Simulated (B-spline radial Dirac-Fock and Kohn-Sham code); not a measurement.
**K-line shifts caused by a second vacancy in Th²⁰⁺**

System: thorium as Th²⁰⁺, configuration [Xe] 4f14 5d2.

The computed values come from a radial finite-basis atomic code: Dirac-Fock energy differences between relaxed states, corrected for Breit and QED terms. Each two-hole energy is an average over J within one jj subconfiguration, not an observable level; in light atoms, where LS coupling holds, the j-resolved values are not observed lines, and for a K spectator the Kα1 hypersatellite is nearly forbidden. Electron correlation is not included.

Lines without a spectator: Kα2 (K-L2) 89951.5 eV, Kα1 (K-L3) 93345.0 eV, Kβ3 (K-M2) 104815.9 eV, Kβ1 (K-M3) 105601.3 eV. Shifts in eV with one spectator hole (a dash: not computed, or left out as unreliable):

| spectator hole | Kα2 | Kα1 | Kβ3 | Kβ1 |
| --- | --- | --- | --- | --- |
| K (1s) | +1347.7 | +1507.8 | +1763.1 | +1801.7 |
| L2 (2p1/2) | +188.2 | +270.6 | – | +472.7 |
| L3 (2p3/2) | +110.6 | +133.4 | +301.8 | – |
| M2 (3p1/2) | – | +46.4 | +80.3 | +96.2 |
| M3 (3p3/2) | +18.69 | – | +57.6 | +60.6 |
| M4 (3d3/2) | +5.62 | +3.04 | – | – |
| M5 (3d5/2) | -0.74 | +4.87 | – | – |
